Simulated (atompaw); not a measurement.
# Pseudopotential generation for cadmium (Cd): PAW (atompaw), PBE, scalar-relativistic.

```json
{
  "Element": "cadmium",
  "Generator": "atompaw 4.2.0.5",
  "Type": "PAW",
  "Functional": "PBE",
  "Relativity": "scalar-relativistic",
  "Frozen core": "[Ar] 3d10 4s2",
  "Valence charge": "18",
  "Reference configuration": "4p6 4d10 5s0 5p0 (charge +2)",
  "Partial waves": "5s (bound, empty): rc 2.40 bohr; 5s channel at 3.4 Ry: rc 2.40 bohr; 4p (bound): rc 1.15 bohr; 5p (bound, empty): rc 1.40 bohr; 4d (bound): rc 2.40 bohr; 4d channel at -1.9 Ry: rc 1.15 bohr",
  "Local potential": "troulliermartins scheme with l = 3 at 0.5 Ry, radius 1.60 bohr",
  "Core correction": "smooth core density matched at 2.10 bohr",
  "Augmentation charge": "sinc compensation charge, radius 2.25 bohr; PAW radius 2.40 bohr; waves and projectors: custom polynom2 7 10 vanderbiltortho"
}
```

All-electron outer shells of the reference configuration (PBE, scalar-relativistic, ld1.x):

```
shell  level (eV)  outermost node (bohr)  outermost maximum (bohr)
   4s     -124.83                   0.43                      0.79
   4p      -85.90                   0.43                      0.84
   4d      -30.44                   0.42                      0.98
   5s      -21.31                   1.06                      2.15
   5p      -14.59                   1.18                      2.60
```

(1) Does this generation succeed?

Answers

(1) No. atompaw 4.2.0.5 stopped with "atompaw: The overlap operator has at least one negative eigenvalue!": the overlap operator built from these waves and projectors is not positive definite.

Timing: the atompaw run behind this lasted 1.5 s of wall time on one thread (processor not recorded).
